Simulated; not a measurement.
Species: neutral helium. Configuration: 1s1 2s1 (not the ground configuration). Calculated with a radial shooting solver on a logarithmic mesh with Libxc functionals: Dirac Kohn-Sham, exchange-only LDA, spin-unpolarised, spherical densities, point nucleus.

Unscreened Slater integrals over Kohn-Sham orbitals (eV). Large and small components are both included.

| integral | value |
|---|---|
| F0(2s1/2,2s1/2) | 5.1859 |
| F0(2s1/2,1s1/2) | 7.2833 |
| G0(2s1/2,1s1/2) | 0.47023 |
| F0(1s1/2,1s1/2) | 31.701 |

Time and hardware: the run behind this took 0.02 s (wall time) on one thread of Arm Neoverse V2. The host was shared with other jobs, which can slow a run.
